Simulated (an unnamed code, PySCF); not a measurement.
Molecule: hydrogen bromide with 1 H2O, sum formula H3OBr (charge 0, singlet). SMILES: Br.O
Geometry from a B3LYP-D3(BJ)/def2-TZVP (unnamed code) optimisation:
```xyz
5

Br     0.4565     0.1202     0.6056
H     -0.4540    -0.0354    -0.5094
O     -1.5616    -0.3349    -1.9876
H     -1.9548    -1.2148    -1.9690
H     -1.0751    -0.2783    -2.8179
```
Charge 0, spin multiplicity 1.

Wanted: atomisation energy (electronic, to ground-state atoms), in eV. Cores are frozen in the correlated levels unless marked. UHF or UKS for open shells. Spin-orbit coupling is left out. The frozen core is the preceding noble-gas configuration, with the filled d and f shells of earlier blocks. Non-relativistic. The coupled-cluster limit lacks core correlation, which all-electron functionals hold. CBS marks a two-point X^-3 extrapolation of the correlation energy; Hartree-Fock from the larger set.

| level | program | atomisation energy (eV) | rough core time |
|---|---|---|---|
| BLYP/def2-TZVPD | unnamed code | 14.16 | under 20 s |
| revPBE-D3(BJ)/def2-TZVPD | unnamed code + dftd3 | 14.02 | under 20 s |
| PBE0-D3(BJ)/def2-TZVP | unnamed code + dftd3 | 13.95 | under 20 s |
| TPSSh-D3(BJ)/def2-TZVPD | PySCF + dftd3 | 14.12 | - |
| MP2/CBS(cc-pVTZ,cc-pVQZ) | unnamed code | 14.55 | - |
| SCS-MP2/aug-cc-pVDZ | unnamed code | 13.60 | - |
| CCSD/6-31G* | unnamed code | 12.20 | - |
| CCSD/def2-SVP | unnamed code | 13.17 | - |
| CCSD(T)/6-31G* | unnamed code | 12.26 | under 20 s |
| CCSD(T)/CBS(cc-pVTZ,cc-pVQZ) | unnamed code | 14.36 | 40 s |

Core times are rough, on shared machines, summed over the molecules involved; a dash marks a level read off another run, or run on other hardware, by another program or under a memory cap.
